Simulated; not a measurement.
Consider the substitution at a C–C bond: `CCCC=O` + `B[SeH]` → `B[Se]C=O` + `CCC`.

Calculated with an electronic-structure code (gas phase, PBE0-D4/def2-TZVP geometries, no zero-point term in ΔE). CCSD(T)/CBS adds triple-zeta CCSD(T) − MP2 to the extrapolated MP2 energy (def2 sets, frozen cores). DFT in def2-TZVPP. B3LYP here is the variant with VWN-RPA as its local correlation; programs differ in this. For Se outer-core shells are correlated without core-valence functions, which leaves a few kJ/mol of doubt a bond. Scalar relativity is left out up to krypton. Each species was taken in one conformer, which may not be the lowest.

(1) Is it downhill or uphill in electronic energy at CCSD(T)/CBS, and by how much? (Estimate.)

(2) What do these levels give: PBE0-D4, B3LYP-D4, ωB97X-V, ωB97M-V, B2PLYP, PBE0, MP2/def2-TZVPP, SCS-MP2/def2-TZVPP, CCSD/def2-TZVPP, HF/def2-QZVPP, HF/CBS(def2), MP2/CBS(def2)? (Estimate.)

Largest T1 diagnostic among the species: 0.016.

Answers

(1) Computed: Downhill: ΔE = -0.03 eV.

(2) The calculation gave: PBE0-D4 -0.07, B3LYP-D4 -0.11, ωB97X-V 0.01, ωB97M-V 0.00, B2PLYP -0.10, PBE0 -0.08, MP2/def2-TZVPP -0.08, SCS-MP2/def2-TZVPP -0.05, CCSD/def2-TZVPP 0.02, HF/def2-QZVPP 0.12, HF/CBS(def2) 0.11, MP2/CBS(def2) -0.08 eV.

From PBE to PBE0 (25 % exact exchange), in def2-TZVPP and without D4, ΔE moves by +0.11 eV. In def2-TZVPP, CCSD(T) changes the Hartree–Fock value by −0.15 eV (the triples alone add −0.05 eV) and MP2 changes it by −0.20 eV.

Wall times of runs on species here (5 to 13 atoms): PBE0-D4/def2-TZVPP single point (4 runs), 1.2 to 4.1 s each on 2 to 4 threads; B97M-V/def2-TZVPP single point (3 runs), 4.7 to 15 s each on 2 threads; MP2/def2-QZVPP single point (3 runs), 20 to 27 s each on 2 to 4 threads; CCSD(T)/def2-QZVPP single point, 3.2 min on 2 threads. They ran on Arm Neoverse V1 or Intel Xeon at 2.8 GHz (where recorded). Some hosts were shared, so the times are rough. The program was a development build.
